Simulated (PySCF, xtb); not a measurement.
C2H7ClSi, SMILES C[SiH](Cl)C.

Harmonic wavenumbers (cm⁻¹) from GFN2-xTB (xtb 6.7.1) at its own minimum, in rising order: 106, 117, 160, 167, 212, 463, 622, 630, 705, 759, 806, 838, 844, 852, 1376, 1378, 1477, 1481, 1481, 1485, 2224, 3029, 3033, 3039, 3042, 3048, 3051.

Q: What does r2SCAN-D4/def2-SVP in PySCF give at its own minimum? (An estimate is asked for; the answer gives what the named calculation found.)

A: 160, 173, 189, 193, 240, 507, 612, 667, 695, 723, 776, 853, 896, 907, 1255, 1261, 1419, 1422, 1427, 1436, 2224, 3034, 3035, 3138, 3140, 3151, 3151. Paired by order, the mean absolute difference is 50 cm⁻¹ and the zero-point energies are 52.1 and 52.4 kcal/mol.
